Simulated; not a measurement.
The numbers below are computed, except where a source is named.
Removal energies from the americium ion Am+, [Rn] 5f(5/2: 6, 7/2: 1) 7s1, by Delta-SCF beside the eigenvalue of the level emptied. Level of theory: Dirac Kohn-Sham, BLYP, spin-unpolarised, spherical densities, finite nucleus; Fermi nuclear charge, rms radius of each element as measured or else 0.836 A^(1/3) + 0.57 fm (a radial shooting solver on a logarithmic mesh with Libxc functionals). Sub-shells are occupied by j as written (lower j first in brackets).

removed from                             final configuration  Delta-SCF (eV)  -eigenvalue (eV)
7s1/2                                [Rn] 5f(5/2: 6, 7/2: 1)          11.947             9.045
5f7/2                            [Rn] 5f(5/2: 6, 7/2: 0) 7s1          13.622             7.695
5f5/2                            [Rn] 5f(5/2: 5, 7/2: 1) 7s1          14.874             8.838
6p3/2         [Hg] 5f(5/2: 6, 7/2: 1) 6p(1/2: 2, 3/2: 3) 7s1          31.484            26.357

Timing: 5 timed runs behind this needed 0.26 to 0.28 s of wall time each (median 0.27 s), on one thread (processor not recorded).
